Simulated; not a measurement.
Q: Species: Fr55+. Configuration: [Ar] 3d10 4s2 4p2. Method: scalar-relativistic Kohn-Sham, PBE, spin-polarised, spherical densities, point nucleus; open shells are filled with parallel spins first (spin-orbit coupling, left out, can overturn this in heavy ions); computed with a radial shooting solver on a logarithmic mesh with Libxc functionals. Some entries of the table are withheld. Estimate them.

orbital,occ.,eigenvalue (eV),<r> (bohr)
1s up,1,-104567.7,0.01479
1s down,1,-104564.9,0.01478
2s up,1,-21657.49,0.06208
2s down,1,-21656.00,0.06207
2p up,3,-18785.26,0.05706
2p down,3,-18782.98,0.05706
3s up,1,-7532.362,0.1578
3s down,1,-7529.819,0.1577
3p up,3,-6715.570,0.1599
3p down,3,-6712.673,0.1599
3d up,5,-5980.271,0.1443
3d down,5,-5977.629,0.1443
4s up,1,-3678.273,(1)
4s down,1,-3664.663,(2)
4p up,2,-3370.237,0.3234
4p down,0,-3356.618,0.3235

A: 
(1) 4s up <r> (bohr): 0.3123
(2) 4s down <r> (bohr): 0.3122

The calculation behind this took 0.18 s of wall time on one thread (processor not recorded).
